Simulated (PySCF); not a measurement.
Species: C6H10O.
Numbering: `[OH:1][CH2:2][C:3]1=[CH:4][CH2:5][CH2:6][CH2:7]1` (hydrogens: H8 on O1; H9, H10 on C2; H11 on C4; H12, H13 on C5; H14, H15 on C6; H16, H17 on C7)

Geometry (GFN2-xTB, Å), atoms numbered from 1 in this order:
```xyz
17
C6H10O angstrom
O      2.4989   -0.5994   -1.0512
C      1.7824   -1.0605    0.0786
C      0.4711   -0.3582    0.2461
C      0.0854    0.4074    1.2567
C     -1.2987    0.9489    1.0608
C     -1.5907    0.6509   -0.4201
C     -0.5954   -0.4519   -0.8125
H      2.6088    0.3546   -0.9710
H      2.3870   -0.9456    0.9900
H      1.6207   -2.1272   -0.1034
H      0.6527    0.6129    2.1487
H     -1.3613    2.0136    1.2896
H     -1.9982    0.4282    1.7212
H     -1.4020    1.5446   -1.0164
H     -2.6240    0.3513   -0.5835
H     -0.1861   -0.3152   -1.8134
H     -1.0577   -1.4425   -0.7780
```

Computed, not measured: PySCF, TDDFT PBE0/def2-SVPD, vertical, gas phase, core orbitals frozen in the response.

Frontier orbitals with the atoms that hold most of them (Löwdin shares over 4%, at most four atoms; ? is withheld):

| orbital | ε (eV) | atoms |
| --- | --- | --- |
| LUMO+2 | 1.21 | O1 17%, H8 11%, C5 10%, H15 9% |
| LUMO+1 | 0.68 | C4 15%, C3 10%, O1 9%, C5 8% |
| LUMO | 0.28 | ? |
| HOMO | -6.98 | ? |
| HOMO-1 | -7.96 | O1 58%, C2 14%, H9 8%, C3 8% |
| HOMO-2 | -9.31 | O1 33%, C2 18%, C4 10%, H10 9% |
| HOMO-3 | -9.65 | C6 27%, C7 16%, H15 12%, C3 9% |

Q: Which atoms hold the LUMO, and with what shares?

A: C4 (bonded to 2 C and H) 27%; C3 (bonded to 3 C) 22%; O1 (bonded to C and H) 11%; C2 (bonded to C, O and 2 H) 9%. By element: carbon 57% or more, oxygen 11%.

Q: Which atoms hold the HOMO, and with what shares?

A: C4 (bonded to 2 C and H) 30%; C3 (bonded to 3 C) 29%; C5 (bonded to 2 C and 2 H) 8%; C7 (bonded to 2 C and 2 H) 7%.

Q: How does S1 compare with the orbital gap of 7.25 eV?

A: S1 is at 6.43 eV (f = 0.053), 0.83 eV below the gap, made of HOMO→LUMO+1 (61%), HOMO→LUMO (37%). Its leading pair isn't HOMO and LUMO; the energies of that pair differ by 7.66 eV. 

Next come S2 at 6.74 eV (f 0.153), HOMO-1→LUMO (42%), HOMO→LUMO (30%), HOMO→LUMO+1 (21%); S3 at 6.80 eV (f 0.096), HOMO-1→LUMO (55%), HOMO→LUMO (27%), HOMO→LUMO+1 (13%); S4 at 7.13 eV (f 0.053), HOMO→LUMO+2 (86%); S5 at 7.28 eV (f 0.0044), HOMO→LUMO+3 (96%).

Hardware: one thread of an x86-64 server, no GPU (shared host). Cost: 44 s of wall time.

One conformer stands for the species.
